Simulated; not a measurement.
Saddle point of CH6F2Si, singlet (CH₄F₂Si ([CH3][SiH]([F])[F]) + H₂ → SiH₂F₂ ([F][SiH2][F]) + CH₄; bonds formed: Si1–H7, C2–H6; bonds broken: Si1–C2, H6–H7), PBE0-D4/def2-TZVP structure:

| atom | x (Å) | y (Å) | z (Å) |
| --- | --- | --- | --- |
| Si1 | -0.6475 | -0.3541 | -0.6518 |
| C2 | 0.6598 | 0.2729 | 0.9041 |
| F3 | -0.0369 | -1.2225 | -1.8434 |
| F4 | -1.0194 | -1.6027 | 0.3066 |
| H5 | -1.9518 | 0.3237 | -0.6767 |
| H6 | 0.4543 | 0.7787 | -0.3262 |
| H7 | 0.0251 | 0.9681 | -1.3845 |
| H8 | -0.0716 | 0.3715 | 1.7040 |
| H9 | 1.2290 | -0.6511 | 1.0015 |
| H10 | 1.3591 | 1.1155 | 0.9663 |

Energies are electronic, without zero-point energy. Barriers and step energies count from the start structure reached by relaxing down the imaginary mode; all methods use the PBE0-D4 structures, on which another method's saddle can fall below an end. Computed with an electronic-structure code (basis: def2-TZVPP, with def2-QZVPP for the basis limit); correlated methods freeze the cores. B3LYP uses VWN-RPA correlation. Extrapolation: Hartree–Fock as exp(−7.88 √X), correlation as X^−2.97.

```json
{"method": "SPW92", "barrier (kcal/mol)": "49.63", "step energy (kcal/mol)": "-1.42"}
{"method": "PBE-D4", "barrier (kcal/mol)": "?", "step energy (kcal/mol)": "-2.14"}
{"method": "BLYP-D4", "barrier (kcal/mol)": "65.68", "step energy (kcal/mol)": "-3.07"}
{"method": "r2SCAN-D4", "barrier (kcal/mol)": "61.75", "step energy (kcal/mol)": "-2.09"}
{"method": "B97M-V", "barrier (kcal/mol)": "63.37", "step energy (kcal/mol)": "-3.13"}
{"method": "PBE0-D4", "barrier (kcal/mol)": "62.47", "step energy (kcal/mol)": "-2.68"}
{"method": "B3LYP-D4", "barrier (kcal/mol)": "67.60", "step energy (kcal/mol)": "-3.59"}
{"method": "r2SCAN0-D4", "barrier (kcal/mol)": "?", "step energy (kcal/mol)": "-2.58"}
{"method": "BHLYP-D4", "barrier (kcal/mol)": "71.70", "step energy (kcal/mol)": "-4.46"}
{"method": "CAM-B3LYP-D4", "barrier (kcal/mol)": "68.11", "step energy (kcal/mol)": "-3.86"}
{"method": "wB97X-V", "barrier (kcal/mol)": "67.58", "step energy (kcal/mol)": "-3.18"}
{"method": "wB97M-V", "barrier (kcal/mol)": "?", "step energy (kcal/mol)": "-2.55"}
{"method": "B2PLYP", "barrier (kcal/mol)": "69.03", "step energy (kcal/mol)": "-4.03"}
{"method": "PBE-QIDH", "barrier (kcal/mol)": "66.30", "step energy (kcal/mol)": "-3.04"}
{"method": "RPA on PBE", "barrier (kcal/mol)": "69.33", "step energy (kcal/mol)": "-4.31"}
{"method": "HF", "barrier (kcal/mol)": "83.75", "step energy (kcal/mol)": "-7.36"}
{"method": "MP2", "barrier (kcal/mol)": "69.27", "step energy (kcal/mol)": "-2.83"}
{"method": "CCSD", "barrier (kcal/mol)": "71.26", "step energy (kcal/mol)": "-4.32"}
{"method": "CCSD(T)", "barrier (kcal/mol)": "69.25", "step energy (kcal/mol)": "-3.62"}
```

Question: Fill in the withheld barriers. (To be estimated.)

Answer: The calculation gives: PBE-D4 59.05; wB97M-V 66.97; r2SCAN0-D4 64.29 kcal/mol. Each is the energy of the saddle less that of the start structure, by the same method.

For comparison, the barrier by CCSD(T) at an estimated basis limit (MP2 extrapolated from triple and quadruple zeta, plus CCSD(T) − MP2 in triple zeta) is 68.71 kcal/mol.

T1 diagnostic: at most 0.012.

Labels in which every atom is bracketed show which atoms are joined, not bond orders.

For scale, one of the runs: CCSD(T)/def2-TZVPP, 219 basis functions, launched by `dft run in.yaml --threads 4 --pin off --events-out ev --progress --plain --max-ram 9574MiB`. The run took 82 s on 4 CPU threads of an Arm Neoverse V1 (shared host), with 3.4 GiB of host memory at its peak.
